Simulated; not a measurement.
Values are calculated unless marked as measured or tabulated.
Numerical settings for the rutherfordium ion Rf2+, [Rn] 5f14 7s2. Level of theory: Dirac Kohn-Sham, PBE, spin-unpolarised, spherical densities, finite nucleus; Fermi nuclear charge, rms radius 5.95 fm (estimated from 0.836 A^(1/3) + 0.57 fm) (a radial shooting solver on a logarithmic mesh with Libxc functionals). The defaults (mesh step 0.008 in ln r, mesh end at 40 bohr or more with all orbitals vanishing there, Anderson mixing 0.5 over 9 steps, residual threshold near 1e-9 with the energy settled to 1e-9 hartree or 1e-11 of itself, here a cap of 68 iterations) give E = -38712.271 hartree and 7s1/2 at -20.274 eV in 15 iterations. Times are rough (one thread of a shared host). Changes against that run (0 stands for a change within the tolerance of the run):

setting,iterations,converged,E (mhartree),e(7s1/2) (meV),CPU (s)
mesh step in ln r 0.08,2,no,diverged,-,0.02
mesh step in ln r 0.005,15,yes,0,0,0.35
mesh step in ln r 0.05,15,yes,+0.714,+0.0337,0.05
mesh end (bohr) 20,15,yes,0,0,0.21
mesh end (bohr) 2,14,level above zero,+1.66e+04,+1.5e+05,0.15
residual threshold 0.1,10,yes,0,+0.565,0.17
residual threshold 1e-13,24,yes,0,0,0.27
mixing 2.5,18,yes,0,0,0.25
"linear mixing, mixing 0.05",68,no,+1.78,-202,0.87
"linear mixing, mixing 0.8",68,no,+6.21e+04,+1.44e+03,1.7
mixing history 2,23,yes,0,0,0.29
iteration cap 2,2,no,+6.39e+03,-1.1e+04,0.05

Settled on a wrong energy, with an occupied level pushed above zero by the early mesh end: mesh end (bohr) 2 (+16.6 hartree). Apart from these: no run marked as converged misses the energy by more than 1 mhartree. A mesh that ends early acts as a hard wall.

Hardware used for the timed runs behind this: one thread of Arm Neoverse V1. The machines were shared with other jobs.
